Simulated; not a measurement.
CH5ClO2Si, SMILES `C[Si](O)(O)Cl`. The species carries charge 0 and has multiplicity 1.

Cartesian coordinates in Å:
```
C -0.080 0.722 1.217
Si 0.080 -0.295 -0.308
O -1.049 0.033 -1.447
O 1.558 -0.015 -0.929
Cl -0.140 -2.297 0.172
H -1.039 0.541 1.704
H -0.012 1.783 0.964
H 0.718 0.482 1.922
H -1.799 -0.559 -1.509
H 1.764 -0.395 -1.785
```

**Question.** List the harmonic frequencies (cm⁻¹, unscaled) at PBE0-D4/def2-TZVP. (An estimate is asked.)

**Answer.** The calculation gave: 132, 146, 189, 220, 246, 269, 310, 359, 504, 719, 773, 784, 829, 849, 931, 985, 1288, 1444, 1446, 3060, 3147, 3153, 3921, 3933.

**Question.** Is this a minimum?

**Answer.** Yes, all 24 modes are real.

**Question.** Give the ideal-gas thermochemistry at 298.15 K and 1 bar (rigid rotor, harmonic oscillator; point group C1, symmetry number 1).

**Answer.** Zero-point energy 177.3 kJ/mol; H(298) − E = 200.0 kJ/mol; entropy 355.6 J/(mol·K), of which translation 167.8, rotation 113.7, vibration 74.1; G(298) − E = 94.0 kJ/mol.

**Question.** Rotational constants (cm⁻¹)?

**Answer.** 0.1227, 0.07933, 0.07558.

Wall times of runs on this molecule (10 atoms): PBE0-D4/def2-TZVP relaxation, 12 s; PBE0-D4/def2-TZVP vibrational analysis, 60 s. They ran on 4 threads of AMD EPYC 9R45. The hosts were shared with other jobs. The program was a development build.
